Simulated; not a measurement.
Reactions of `CCCCCCCCC`.

Computed with an electronic-structure code on PBE0-D4/def2-TZVP structures; ΔE is electronic, products minus reactants. CCSD(T)/CBS is the MP2 limit (def2-TZVPP, def2-QZVPP) plus CCSD(T) − MP2 in def2-TZVPP, frozen cores. This one scheme is used for every species. Functionals use def2-TZVPP. Elements past krypton have def2 core potentials. For Ge, Sn outer-core shells are correlated without core-valence functions, which leaves a few kJ/mol of doubt a bond. Scalar relativity is left out up to krypton. One conformer a species, not always the lowest.

```json
{"reaction": "`CCCCCCCCC` + HCl → `CCCCl` + `CCCCCC`", "ωB97M-V (kJ/mol)": "7", "MP2/CBS(def2) (kJ/mol)": "8", "CCSD/CBS(def2) (kJ/mol)": "8"}
{"reaction": "`CCCCCCCCC` + `O[SiH](F)[O][GeH3]` → `CO[SiH](F)[O][GeH3]` + `CCCCCCCC`", "ωB97M-V (kJ/mol)": "44", "MP2/CBS(def2) (kJ/mol)": "53", "CCSD/CBS(def2) (kJ/mol)": "46"}
{"reaction": "`CCCCCCCCC` + acetonitrile → `CCCCCCCC#N` + propane", "ωB97M-V (kJ/mol)": "-10", "MP2/CBS(def2) (kJ/mol)": "-11", "CCSD/CBS(def2) (kJ/mol)": "-13"}
{"reaction": "`CCCCCCCCC` + `C#CCC` → `C#CCCCCCCC` + `CCCC`", "ωB97M-V (kJ/mol)": "-10", "MP2/CBS(def2) (kJ/mol)": "-11", "CCSD/CBS(def2) (kJ/mol)": "-12"}
{"reaction": "`CCCCCCCCC` + `[SnH4]` → `C[CH2][SnH3]` + `CCCCCCC`", "ωB97M-V (kJ/mol)": "-20", "MP2/CBS(def2) (kJ/mol)": "-34", "CCSD/CBS(def2) (kJ/mol)": "-30"}
{"reaction": "`CCCCCCCCC` + H₂S → `CCCCCS` + `CCCC`", "ωB97M-V (kJ/mol)": "-2", "MP2/CBS(def2) (kJ/mol)": "-5", "CCSD/CBS(def2) (kJ/mol)": "-2"}
{"reaction": "`CCCCCCCCC` + `CCCO` → `CCCCCCCCCCO` + ethane", "ωB97M-V (kJ/mol)": "-6", "MP2/CBS(def2) (kJ/mol)": "-7", "CCSD/CBS(def2) (kJ/mol)": "-5"}
{"reaction": "`CCCCCCCCC` + `NBN` → `CCNBN` + `CCCCCCC`", "ωB97M-V (kJ/mol)": "18", "MP2/CBS(def2) (kJ/mol)": "22", "CCSD/CBS(def2) (kJ/mol)": "17"}
{"reaction": "`CCCCCCCCC` + ethylene → `C=CCCCC` + `CCCCC`", "ωB97M-V (kJ/mol)": "-20", "MP2/CBS(def2) (kJ/mol)": "-22", "CCSD/CBS(def2) (kJ/mol)": "-20"}
{"reaction": "`CCCCCCCCC` + HCl → `CCCCCl` + `CCCCC`", "ωB97M-V (kJ/mol)": "5", "MP2/CBS(def2) (kJ/mol)": "6", "CCSD/CBS(def2) (kJ/mol)": "5"}
```

Q: Give the CCSD(T)/CBS values in the same order. (Estimate.)

A: the program gave: 9, 47, -11, -11, -29, -2, -6, 19, -19, 6 kJ/mol.

Largest T1 diagnostic: 0.013, for `[SnH4]`.

Wall times of runs on species here (2 to 33 atoms): PBE0-D4/def2-TZVPP single point (27 runs), 0.2 to 16 s each on 2 to 10 threads, plus one NVIDIA H100 GPU for 11 of the runs; wB97M-V/def2-TZVPP single point (27 runs), 0.7 to 23 s each on 2 to 10 threads, plus one NVIDIA H100 GPU for 11 of the runs; PBE0-D4/def2-TZVP relaxation (27 runs), 0.6 to 59 s each on 2 to 10 threads, plus one NVIDIA H100 GPU for 11 of the runs; PBE0-D4/def2-TZVP vibrational analysis (16 runs), 1.5 s to 3.3 min each on 2 to 4 threads, plus one NVIDIA H100 GPU for one of the runs. They ran on various AMD EPYC, Arm Neoverse and Intel Xeon processors (where recorded). Some hosts and some GPUs were shared, so the times are rough. The program was a development build.
